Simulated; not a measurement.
Mulliken charges of `C[O][Ta]([F])(=[S])[Cl]` from PBE/def2-TZVPP (PBE0-D4/def2-TZVP geometry).

| atom | x (Å) | y (Å) | z (Å) | charge (e) |
| --- | --- | --- | --- | --- |
| C1 | -0.812 | -0.741 | 1.199 | -0.115 |
| O2 | 0.083 | -0.592 | 0.123 | -0.269 |
| Ta3 | 0.767 | 0.544 | -1.165 | 0.752 |
| F4 | 0.424 | -0.172 | -2.856 | -0.256 |
| S5 | -0.267 | 2.423 | -0.953 | -0.247 |
| Cl6 | 3.011 | 0.848 | -0.795 | -0.212 |
| H7 | -1.504 | -1.555 | 0.976 | 0.116 |
| H8 | -1.368 | 0.186 | 1.354 | 0.114 |
| H9 | -0.245 | -0.986 | 2.100 | 0.117 |

**Question.** By hand: the dipole of these point charges (1 e Å = 4.8032 D).

**Answer.** Σ q r = (-0.392, -0.355, 0.601) e Å, of length 0.801 e Å = 3.85 D.

**Question.** How does the dipole of the full density compare? (An estimate is asked.)

**Answer.** Computed: (-0.174, -0.518, 0.456) e Å, 3.42 D; the point charges give 1.13 times that, at 23° from its direction.

Point charges leave out the atoms' own dipoles, such as those of lone pairs, and Mulliken's split depends on the basis, so the two needn't agree.

Wall times of runs on this molecule (9 atoms): PBE0-D4/def2-TZVPP single point, 6 s; PBE0-D4/def2-TZVP relaxation, 31 s; PBE0-D4/def2-TZVP vibrational analysis, 2.1 min. They ran on one NVIDIA H100 GPU, with 2 threads of AMD EPYC 7R13. The hosts and some GPUs were shared with other jobs. The program was a development build.
